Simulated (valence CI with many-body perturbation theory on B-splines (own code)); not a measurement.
Fm²⁷⁺: calculated level list

Method: valence CI with perturbative core correlation (CI+MBPT): five valence electrons over a frozen Dirac-Fock core [Xe] 4f14, radial functions for each j: 7 s, 7 p, 8 d, 6 f, 4 g, 1 h, with the one-electron correlation potential Σ1, the two-electron term Σ2, the three-electron term Σ3, Breit, model QED; selected CI, second order for the rest (own B-spline code, finite nucleus).

No measured spectrum was set against this ion. As an estimate, large intervals hold to a few tenths of a per cent, small ones and those within an open d or f shell to about a per cent. Only levels of the ground parity were solved; by the run's estimate the other parity begins above the list, which can be wrong where configurations are misplaced.

Levels 1 to 37 of 37, with energies above the lowest level, (5d3/2^4 5d5/2) J=5/2. "Leading %" is the weight of the configuration and term that name the level; weights of strongly mixed levels are sums over their largest components and can fall short. In the jj column 3d3/2^4 stands for four electrons in 3d with j = 3/2. Lifetimes count E1, E2, E3, M1 and M2 decay at the calculated energies, and are blank where another channel may lead or the interval is too uncertain; long ones can be off by a factor of two.

```
No.  Configuration  Term     J  E (eV)  Leading %      g               Leading jj  Lifetime
  1            5d5    4P   5/2   0.000         25  1.286     5d3/2^4 5d5/2 (97 %)          
  2            5d5    6S   5/2  14.947         35  1.344   5d3/2^3 5d5/2^2 (94 %)   17.2 μs
  3            5d5    4G   7/2  18.003         32  1.173   5d3/2^3 5d5/2^2 (99 %)   34.5 μs
  4            5d5    4D   3/2  18.368         39  1.157   5d3/2^3 5d5/2^2 (98 %)   15.7 μs
  5            5d5    2H  11/2  18.758         44  1.107   5d3/2^3 5d5/2^2 (99 %)          
  6            5d5    2G   9/2  19.811         32  1.140   5d3/2^3 5d5/2^2 (98 %)   11.3 ms
  7            5d5    2D   5/2  20.614         34  1.131   5d3/2^3 5d5/2^2 (96 %)    500 μs
  8            5d5    4P   1/2  21.417         39  1.767   5d3/2^3 5d5/2^2 (93 %)   2.12 ms
  9            5d5    2F   7/2  21.751         40  1.071   5d3/2^3 5d5/2^2 (98 %)    781 μs
 10            5d5    2D   3/2  25.971         62  0.798   5d3/2^3 5d5/2^2 (93 %)    147 μs
 11            5d5    6S   5/2  32.755         35  1.322   5d3/2^2 5d5/2^3 (93 %)   8.02 μs
 12            5d5    4D   7/2  34.980         52  1.217   5d3/2^2 5d5/2^3 (99 %)   14.4 μs
 13            5d5    4G  11/2  35.489         50  1.096   5d3/2^2 5d5/2^3 (99 %)   21.3 μs
 14            5d5    4G   9/2  35.814         62  1.149   5d3/2^2 5d5/2^3 (98 %)   21.4 μs
 15            5d5    4D   1/2  36.567         78  0.465   5d3/2^2 5d5/2^3 (98 %)   11.5 μs
 16            5d5    2I  13/2  37.112        100  1.074  5d3/2^2 5d5/2^3 (100 %)    103 μs
 17            5d5    4P   3/2  37.244         53  1.173   5d3/2^2 5d5/2^3 (98 %)   8.14 μs
 18            5d5    2F   5/2  37.435         42  1.020   5d3/2^2 5d5/2^3 (98 %)   14.8 μs
 19            5d5    2H   9/2  39.133         52  1.111   5d3/2^2 5d5/2^3 (99 %)   12.2 μs
 20            5d5    2G   7/2  39.552         61  0.990   5d3/2^2 5d5/2^3 (99 %)   40.9 μs
 21            5d5    4F   5/2  39.831         65  1.055   5d3/2^2 5d5/2^3 (98 %)   11.8 μs
 22            5d5    2D   3/2  39.993         84  0.865   5d3/2^2 5d5/2^3 (93 %)   29.3 μs
 23            5d5    4P   1/2  41.431         46  1.763   5d3/2^2 5d5/2^3 (89 %)   15.7 μs
 24            5d5    2G   7/2  41.745         47  1.038   5d3/2^2 5d5/2^3 (97 %)   22.5 μs
 25            5d5    2G   9/2  43.823         79  1.107   5d3/2^2 5d5/2^3 (98 %)   40.5 μs
 26            5d5    2P   3/2  47.144         74  1.188   5d3/2^2 5d5/2^3 (98 %)   37.3 μs
 27            5d5    2D   5/2  48.254         79  1.191   5d3/2^2 5d5/2^3 (94 %)   21.1 μs
 28            5d5    4P   5/2  53.322         34  1.241     5d3/2 5d5/2^4 (96 %)   5.09 μs
 29            5d5    2F   7/2  55.651         29  1.190     5d3/2 5d5/2^4 (99 %)   7.42 μs
 30            5d5    4D   3/2  56.251         31  1.005     5d3/2 5d5/2^4 (98 %)   5.98 μs
 31            5d5    2H  11/2  56.452         55  1.077     5d3/2 5d5/2^4 (99 %)   9.32 μs
 32            5d5    2G   9/2  57.880         52  1.120     5d3/2 5d5/2^4 (97 %)   10.5 μs
 33            5d5    2D   5/2  58.950         59  1.114     5d3/2 5d5/2^4 (95 %)   9.30 μs
 34            5d5    2G   7/2  59.700         51  1.019     5d3/2 5d5/2^4 (98 %)   10.3 μs
 35            5d5    2P   1/2  61.229         47  1.332     5d3/2 5d5/2^4 (93 %)   10.1 μs
 36            5d5    2D   3/2  65.431         74  0.862     5d3/2 5d5/2^4 (96 %)   7.71 μs
 37            5d5    2D   5/2  75.988         38  1.160           5d5/2^5 (96 %)   4.29 μs
```

The ionisation energy to 5d4 3P_0 of the next ion comes out as 783.63 eV (NIST: 782 ± 4 eV (theoretical)). All 37 levels together are meant to be complete up to 79.034 eV.

Cost: the calculation behind this took 5.7 min (wall time) on one thread of Arm Neoverse V1. The host was shared with other jobs, which can slow a run.
